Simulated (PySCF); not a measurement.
All of these have the formula C5H8FNSi. Computed with PySCF, TDDFT CAM-B3LYP/def2-SVPD, vertical, gas phase, core orbitals frozen in the response. Geometries: GFN2-xTB; one conformer of each isolated species. Triplets are in the Tamm–Dancoff approximation.

A. `c1ccc(n1[SiH2]C)F`
B. `C[C@H]([SiH3])/C(C#N)=C/F`
C. `C#C[C@@H]1C[Si@H](CF)N1`
D. `N#C[C@]1(F)CCC[SiH2]1`

Lowest singlet levels (six at most, fewer where fewer were computed) with oscillator strengths:

1. 5.91 eV (f 0.275); 6.67 eV (f 0.007); 6.82 eV (f 0.006); 7.03 eV (f 0.003); 7.20 eV (f 0.045); 7.75 eV (f 0.013); T1 3.55 eV
2. 5.82 eV (f 0.018); 6.37 eV (f 0.006); 6.54 eV (f 0.006); 6.76 eV (f 0.004); 6.84 eV (f 0.014); 7.18 eV (f 0.025); T1 5.33 eV
3. 6.47 eV (f 0.008); 7.51 eV (f 0.038); 7.76 eV (f 0.043); 7.88 eV (f 0.010); 8.00 eV (f 0.013); 8.16 eV (f 0.035); T1 5.92 eV
4. 5.97 eV (f 0.001); 6.21 eV (f 0.020); 6.41 eV (f 0.074); 6.59 eV (f 0.010); 6.78 eV (f 0.011); 6.92 eV (f 0.011); T1 4.29 eV

**Question.** Which spectrum belongs to which structure?

**Answer.** 1 = B, 2 = C, 3 = D, 4 = A.
- A: S1 at 5.97 eV, HOMO→LUMO+1 (64%), HOMO→LUMO (24%); Löwdin shares by element: HOMO carbon 79% or more (atoms not listed hold the other 21%); LUMO silicon 31%, carbon 20% or more, hydrogen 17% or more (atoms not listed hold the other 32%); HOMO -7.42 and LUMO 1.11 eV.
- B: S1 at 5.91 eV, HOMO→LUMO (95%); Löwdin shares by element: HOMO carbon 56% or more, fluorine 11% (atoms not listed hold the other 33%); LUMO carbon 62% or more, nitrogen 16% (atoms not listed hold the other 22%); HOMO -8.99 and LUMO -0.40 eV.
- C: S1 at 5.82 eV, HOMO→LUMO (91%); Löwdin shares by element: HOMO nitrogen 51%, carbon 14% or more, silicon 9% (atoms not listed hold the other 26%); LUMO silicon 24%, carbon 18% or more, hydrogen 9% or more (atoms not listed hold the other 49%); HOMO -8.43 and LUMO 0.78 eV.
- D: S1 at 6.47 eV, HOMO→LUMO (64%), HOMO→LUMO+2 (20%); Löwdin shares by element: HOMO carbon 20% or more, nitrogen 18%, silicon 15%, fluorine 12% (atoms not listed hold the other 35%); LUMO carbon 30% or more, silicon 19%, nitrogen 15% (atoms not listed hold the other 36%); HOMO -9.78 and LUMO 0.62 eV.
A and B have S1 within 0.06 eV of each other; their strongest listed levels stand at 6.41 eV (f 0.074) and 5.91 eV (f 0.275).
A and C have S1 within 0.15 eV of each other; their strongest listed levels stand at 6.41 eV (f 0.074) and 7.18 eV (f 0.025).
B and C have S1 within 0.10 eV of each other; their strongest listed levels stand at 5.91 eV (f 0.275) and 7.18 eV (f 0.025).

Cost: 4 timed runs behind this (TDDFT CAM-B3LYP/def2-SVPD; inputs of 16 atoms) took 59 s to 2.4 min of wall time each, on one thread of Arm Neoverse V1 or Intel Xeon at 2.5 GHz (where recorded). Some hosts were shared with other jobs.
